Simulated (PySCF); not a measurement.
How methods differ on the ionisation energy of At²⁺

At²⁺ [Xe] 4f14 5d10 6s2 6p3 (4S) → At³⁺ [Xe] 4f14 5d10 6s2 6p2 (3P), as a difference of total energies. Computed with PySCF 2.14 in aug-cc-pwCVTZ-DK3 (11s10p8d5f1g, 125 functions), with scalar relativity by spin-free X2C-1e. The calculations carry no spin-orbit coupling.

```json
{"method": "UHF", "ionisation energy (eV)": "28.230"}
{"method": "r2SCANh", "ionisation energy (eV)": "28.902"}
{"method": "MN15", "ionisation energy (eV)": "28.899"}
```

Spin-orbit coupling is strong in these open shells (close to jj coupling). The scalar numbers leave it out and a first-order estimate fails, so it can dominate the gap to the real levels.

For comparison: 26.58 ± 0.05 eV (semi-empirical (NIST evaluation); NIST Atomic Spectra Database, ionization energies).
